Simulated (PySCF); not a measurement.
Isomers of C4H9N3Si.

All values: PBE0/def2-SVPD (PySCF) at GFN2-xTB geometries, gas phase, one conformer each. Core orbitals are frozen in the response; Δα² is half the sum of the squared differences of the principal polarisabilities.

Task: Rank by dipole moment, lowest first.
A. `[H]/[N:8]=[CH:7]\[CH2:6][NH:5][CH2:4][SiH2:3][C:2]#[N:1]` with C2–Si3–C4–N5 -179°, Si3–C4–N5–C6 -176°, C4–N5–C6–C7 175°, N5–C6–C7–N8 -13°
B. `[CH2:1]=[C:2]([CH3:3])[Si:4]([NH2:5])([NH2:6])[C:7]#[N:8]` with C1–C2–Si4–N5 -124°, C2–Si4–N5–H -72° and 68°, C2–Si4–N6–H 174° and -47°
C. `[CH3:1][CH2:2][n:3]1[n:4][cH:5][c:6]([SiH3:7])[n:8]1` with C1–C2–N3–N4 91°
D. `Cc1nn(C)nc1[SiH3]`

Result: D (0.72 D), C (1.06 D), A (2.08 D), B (4.26 D).

Task: Rank by HOMO–LUMO gap, lowest first.
A. `[CH3:1][CH2:2][n:3]1[n:4][cH:5][c:6]([SiH3:7])[n:8]1` with C1–C2–N3–N4 91°
B. `[H]/[N:8]=[CH:7]\[CH2:6][NH:5][CH2:4][SiH2:3][C:2]#[N:1]` with C2–Si3–C4–N5 -179°, Si3–C4–N5–C6 -176°, C4–N5–C6–C7 175°, N5–C6–C7–N8 -13°
C. `[CH2:1]=[C:2]([CH3:3])[Si:4]([NH2:5])([NH2:6])[C:7]#[N:8]` with C1–C2–Si4–N5 -124°, C2–Si4–N5–H -72° and 68°, C2–Si4–N6–H 174° and -47°

Result: B (6.76 eV), C (7.10 eV), A (7.27 eV).

All values together:

```csv
SMILES,μ (D),HOMO (eV),LUMO (eV),α (Å³),Δα (Å³)
CCn1ncc([SiH3])n1,1.06,-7.59,-0.31,14.03,6.78
C=C(C)[Si](N)(N)C#N,4.26,-7.73,-0.62,13.48,3.98
Cc1nn(C)nc1[SiH3],0.72,-7.26,-0.13,14.09,6.74
[H]/N=C\CNC[SiH2]C#N,2.08,-7.41,-0.65,13.91,6.47
C[SiH](C)n1ccnn1,4.14,-7.45,-0.15,13.38,3.94
```

Conformers: `[CH3:1][CH2:2][n:3]1[n:4][cH:5][c:6]([SiH3:7])[n:8]1` with C1–C2–N3–N4 91°; `[CH2:1]=[C:2]([CH3:3])[Si:4]([NH2:5])([NH2:6])[C:7]#[N:8]` with C1–C2–Si4–N5 -124°, C2–Si4–N5–H -72° and 68°, C2–Si4–N6–H 174° and -47°; `[H]/[N:8]=[CH:7]\[CH2:6][NH:5][CH2:4][SiH2:3][C:2]#[N:1]` with C2–Si3–C4–N5 -179°, Si3–C4–N5–C6 -176°, C4–N5–C6–C7 175°, N5–C6–C7–N8 -13°; `[CH3:1][SiH:2]([CH3:3])[n:4]1[cH:5][cH:6][n:7][n:8]1` with C1–Si2–N4–C5 -123°.

Cost: 5 timed runs behind this (TDDFT PBE0/def2-SVPD; inputs of 17 atoms) needed 41 s to 2.4 min of wall time each (median 91 s), on one thread of Arm Neoverse V2 or Intel Xeon Platinum 8559C (where recorded). Some hosts were shared, so the times are rough.
